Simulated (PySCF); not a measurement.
Radial density of U(54+) (uranium, charge +54)

B2PLYP, [Kr] 4d2, high-spin 3F determinant. Computed with PySCF 2.14 in an even-tempered Gaussian basis (18 s from 7.7 bohr⁻², ratio 2.5; 14 p from 10 bohr⁻², ratio 2.5; 8 d from 10 bohr⁻², ratio 2.5; 4 f from 41 bohr⁻², ratio 2.7; 3 g from 61 bohr⁻², ratio 2.7), with the spin-free X2C one-electron Hamiltonian (Gaussian nucleus).

| r (bohr) | 4πr²ρ (e/bohr) | 4πr²(ρα − ρβ) |
| --- | --- | --- |
| 0.0123 | 126.2 | 0.0042 |
| 0.0206 | 121.7 | 0.0583 |
| 0.0347 | 172.7 | 0.4976 |
| 0.0584 | 151.0 | 2.3539 |
| 0.0982 | 151.2 | 3.4079 |
| 0.165 | 108.4 | 0.0332 |
| 0.278 | 53.23 | 8.5615 |
| 0.467 | 10.76 | 2.1285 |
| 0.786 | 0.03326 | 0.0103 |

Densities and radii are taken from the X2C orbitals without a picture-change correction, which distorts them close to the nucleus.

Spin-orbit coupling is strong in this species (close to jj coupling), so the high-spin LS determinant is a model state, not a physical level.
